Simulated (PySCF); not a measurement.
One of the candidates below gave these computed data.

All candidates are C5H10O2.

| technique | computed result |
| --- | --- |
| XPS | C1s 290.5, C1s 290.7, C1s 291.0, C1s 292.5, C1s 294.4, O1s 537.6, O1s 539.4 eV [ΔSCF SCAN, pcX-2 on the ionised atom, pcseg-1 elsewhere, spin-free X2C] |
| Rotational structure | rotational constants A, B, C: 6.067, 1.428, 1.344 GHz [PBE0-D3(BJ)/def2-SVP] |
| Polarisability | 69.0 au [PBE0/def2-SVPD] |
| 13C NMR | chemical shifts (computed TMS as zero) by class: 179.4 (1 C), 52.5 (1 C), 36.9 (1 C), 20.6 (1 C), 15.3 (1 C) ppm [GIAO B3LYP/pcSseg-1] |
| Couplings | largest of the computed one-bond spin–spin couplings (means over like bonds): 13C–1H +151.7 (×3), 13C–1H +133.4 (×2), 13C–1H +132.3 (×3), 13C–1H +131.8 (×2), 13C–13C +60.4, 13C–13C +38.4, 17O–13C +36.9, 13C–13C +36.8 Hz [B3LYP/pcJ-1, spin–dipole term left out] |
| Valence photoelectron | vertical ionisation energy: 10.19 eV [ΔSCF PBE0/def2-SVPD] |
| UV, strongest line | among the 10 lowest singlet transitions: S3 at 7.99 eV (155 nm, f = 0.102) [TDDFT PBE0/def2-SVPD] |
| 1H NMR | chemical shifts (computed TMS as zero) by class: 3.63 (3 H), 2.17 (2 H), 1.54 (2 H), 0.93 (3 H) ppm [GIAO B3LYP/pcSseg-1] |

The electronic properties come from PySCF, for the isolated species, density fitting. Levels stand in brackets. Isolated species at its PBE0-D3(BJ)/def2-SVP geometry (one conformer only). Each NMR value is the plain mean over a class of atoms that symmetry, rotation or inversion makes alike.

Task: Which candidate is it?
A. `CC(=O)OC(C)C` (isopropyl acetate)
B. `OC[C@@H]1CCCO1` (tetrahydrofurfuryl alcohol)
C. `CCCC(=O)OC` (methyl butanoate)

Result: C. It is `CCCC(=O)OC`. Numbering: `[CH3:1][CH2:2][CH2:3][C:4](=[O:5])[O:6][CH3:7]`. Its formula, C5H10O2, gives 1 degree of unsaturation: 0 rings and 1 π bond in the structure found. 5 carbons fall into 5 classes; from least to most shielded: ester carbonyl carbon [C4] (179.4 ppm), methoxy carbon [C7] (52.5 ppm), sp3 carbon next to a carbonyl [C3] (36.9 ppm), chain CH2 carbon [C2] (20.6 ppm), methyl carbon [C1] (15.3 ppm). Hydrogen classes from least to most shielded: 3 H on a methoxy carbon, C7 (3.63 ppm), 2 H on an sp3 carbon next to a carbonyl, C3 (2.17 ppm), 2 H on a chain CH2 carbon, C2 (1.54 ppm, a mean of values up to 0.7 ppm apart in this geometry), 3 H on a methyl carbon, C1 (0.93 ppm, a mean of values up to 0.7 ppm apart in this geometry). The couplings run between: +151.7 Hz, methoxy carbon [C7] and its hydrogen (with 2 like pairs); +133.4 Hz, chain CH2 carbon [C2] and its hydrogen (with 1 like pair); +132.3 Hz, methyl carbon [C1] and its hydrogen (with 2 like pairs); +131.8 Hz, sp3 carbon next to a carbonyl [C3] and its hydrogen (with 1 like pair); +60.4 Hz, sp3 carbon next to a carbonyl [C3] and ester carbonyl carbon [C4]; +38.4 Hz, chain CH2 carbon [C2] and sp3 carbon next to a carbonyl [C3]; +36.9 Hz, ester single-bonded oxygen [O6] and ester carbonyl carbon [C4]; +36.8 Hz, methyl carbon [C1] and chain CH2 carbon [C2]. The core levels belong to: C1s 290.5 eV, methyl carbon [C1]; C1s 290.7 eV, chain CH2 carbon [C2]; C1s 291.0 eV, sp3 carbon next to a carbonyl [C3]; C1s 292.5 eV, methoxy carbon [C7]; C1s 294.4 eV, ester carbonyl carbon [C4]; O1s 537.6 eV, ester carbonyl oxygen [O5]; O1s 539.4 eV, ester single-bonded oxygen [O6]. The first electron is taken from the HOMO, whose largest Löwdin shares are 0.64 on the ester carbonyl oxygen, 0.10 on the ester single-bonded oxygen, 0.09 on the sp3 carbon next to a carbonyl and 0.09 on the ester carbonyl carbon. The optimised geometry has point group C1 and is an asymmetric top.

The others, at the same levels:
- `OC[C@@H]1CCCO1` fails: its computed vertical ionisation energy is 9.30 eV (against 10.19 eV), static isotropic polarisability is 67.2 au (against 69.0 au) and rotational constant A is 5.733 GHz (against 6.067 GHz).
- `CC(=O)OC(C)C` fails: its computed core binding energies are C1s 290.8 (×2), C1s 291.2, C1s 292.3, C1s 294.4, O1s 537.5, O1s 539.0 eV, rotational constant A is 4.767 GHz (against 6.067 GHz) and smallest rotational constant is 1.477 GHz (against 1.344 GHz).

Each candidate is one conformer, not necessarily the lowest. The conformers computed, where there is a choice (atom-mapped SMILES and torsion angles):
- `[CH3:1][CH2:2][CH2:3][C:4](=[O:5])[O:6][CH3:7]`: C1–C2–C3–C4 -69°, C2–C3–C4–O5 -20°, C3–C4–O6–C7 178°
- `[CH3:1][C:2](=[O:3])[O:4][CH:5]([CH3:6])[CH3:7]`: C1–C2–O4–C5 180°, C2–O4–C5–C6 154°

The conformers of `OC[C@@H]1CCCO1` aren't listed.

Timing: 9 timed runs behind this (inputs of 17 atoms) took 33 s to 4.1 min of wall time each (median 2.4 min), on one thread (processor not recorded). Among them: B3LYP/pcSseg-1 NMR shielding, 33 s; PBE0-D3(BJ)/def2-SVP geometry optimisation (3 runs), 63 s to 3 min each; B3LYP/pcJ-1 indirect spin-spin coupling, 2 min; TDDFT PBE0/def2-SVPD (2 runs), 2.5 to 4.1 min each. The times give a sense of scale, and aren't a controlled comparison.
